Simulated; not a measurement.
Reactions of C₄H₁₀O, SMILES `CCCOC`.

Computed with an electronic-structure code on PBE0-D4/def2-TZVP structures; ΔE is electronic, products minus reactants. CCSD(T)/CBS is the MP2 limit (def2-TZVPP, def2-QZVPP) plus CCSD(T) − MP2 in def2-TZVPP, frozen cores. This one scheme is used for every species. Functionals use def2-TZVPP. def2 core potentials past Kr. For Ge, I, Mg, Sn outer-core shells are correlated without core-valence functions, which leaves a few kJ/mol of doubt a bond. Scalar relativity is left out up to krypton. One conformer a species, not always the lowest.

```tsv
reaction	B2PLYP (eV)	MP2/CBS(def2) (eV)	ωB97M-V (eV)	CCSD(T)/CBS(def2) (eV)
`CCCOC` + `[SiH3][O][Mg][SH]` → `C[S][Mg][O][SiH3]` + `CCCO`	-0.04	-0.12	-0.04	-0.07
`CCCOC` + `C[O][GeH]([OH])[OH]` → `C[O][GeH]([OH])[O]C` + `CCOC`	0.54	0.63	0.55	0.58
`CCCOC` + `OB(F)F` → `COB(F)F` + `CCOC`	0.50	0.62	0.53	0.56
`CCCOC` + `CCl` → `COCCCl` + `CC`	0.00	0.00	0.00	0.00
`CCCOC` + HI → `CCCI` + CH₃OH	-0.26	-0.46	-0.23	-0.35
`CCCOC` + `CCCO` → `CCCOCC` + `COC`	0.41	0.49	0.42	0.45
`CCCOC` + `CC(C)C` → `CCCC(C)(C)C` + CH₃OH	-0.19	-0.43	-0.29	-0.35
`CCCOC` + HCl → `COCCCl` + CH₄	0.15	0.17	0.16	0.18
`CCCOC` + `O=CO` → `COCCOC=O` + CH₄	0.28	0.34	0.27	0.29
`CCCOC` + `[F][Sn][SH]` → `C[S][Sn][F]` + `CCCO`	-0.23	-0.33	-0.23	-0.28
```

Largest T1 diagnostic: 0.016, for `[F][Sn][SH]`.

Wall-clock times of runs on species here: PBE0-D4/def2-TZVP vibrational analysis (19 runs), 1.5 s to 5.2 min each. They ran on 2 to 4 threads of various AMD EPYC, Arm Neoverse and Intel Xeon processors (where recorded), plus one NVIDIA H100 GPU for one of the runs. Some shared hosts and GPUs; development build.
